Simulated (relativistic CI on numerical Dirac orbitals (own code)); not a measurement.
Sensitivity of the levels of Rn⁴³⁺ to α and to the nuclear radius

Method of calculation: Dirac-Coulomb-Breit CI, separate exchange-only KLI orbitals for each configuration, derivatives by finite differences, unscaled Slater integrals, QED left out (own radial code, finite nucleus).

Configuration list (outside the closed core [Ar] 3d10): 4s²4p⁶4d⁷, 4s²4p⁶4d⁶4f, 4s²4p⁵4d⁸, 4s²4p⁴4d⁹, 4s4p⁶4d⁸, 4p⁶4d⁹, 4s4p⁵4d⁹, 4s²4p⁶4d⁶5s. Levels of other configurations are missing.

With x = (α/α₀)² − 1 an excitation energy changes as ω = ω₀ + qx; K = 2q/ω₀ is the relative enhancement. Terms are leading LS components, so labels can repeat. The field-shift factor is F = δν/δ⟨r²⟩ for the transition from the lowest level.

Lowest level 4s²4p⁶4d⁷ ⁴F9/2.

```csv
Level,ω₀ (cm⁻¹),q (cm⁻¹),F (GHz/fm²)
4s²4p⁶4d⁷ ²P3/2,45093,2043,-1.62
4s²4p⁶4d⁷ ²D5/2,74023,8375,0.395
4s²4p⁶4d⁷ ⁴F7/2,298342,322300,16.9
4s²4p⁶4d⁷ ⁴F9/2,328818,317100,17
4s²4p⁶4d⁷ ⁴P3/2,334680,323800,16.9
4s²4p⁶4d⁷ ⁴P5/2,344287,326600,17.2
4s²4p⁶4d⁷ ²P1/2,348427,322500,15.2
4s²4p⁶4d⁷ ²H11/2,365485,317700,17.9
4s²4p⁶4d⁷ ²F7/2,387911,325100,17.1
4s²4p⁶4d⁷ ²F5/2,402516,316900,17
4s²4p⁶4d⁷ ²D3/2,471708,324500,18.2
4s²4p⁶4d⁷ ⁴F5/2,626313,640500,33.2
4s²4p⁶4d⁷ ⁴P3/2,640851,644000,32.7
4s²4p⁶4d⁷ ⁴P1/2,663326,645200,31.8
4s²4p⁶4d⁷ ²H9/2,667762,640200,34.4
4s²4p⁶4d⁷ ²G7/2,676640,636100,33.2
4s²4p⁶4d⁷ ²D5/2,770133,641900,34.2
4s²4p⁶4d⁷ ²D3/2,979855,964000,49.1
4s²4p⁶4d⁶4f ⁴G°9/2,1981806,67310,51.4
4s²4p⁶4d⁶4f ⁴F°7/2,1999750,75450,51.7
4s²4p⁶4d⁶4f ⁴H°11/2,2009387,44800,53.1
4s²4p⁵4d⁸ ⁴G°11/2,2012783,380700,49.3
4s²4p⁵4d⁸ ²D°5/2,2015396,189000,49.1
```

At this charge energies of transitions that change n are usually good to better than 1 %, and those within a shell (Δn = 0) to a few per cent.

Problem. Which transition from the lowest level has the largest |K|?

Solution. 4s²4p⁶4d⁷ ⁴F7/2 at 298342 cm⁻¹, K = 2.16.
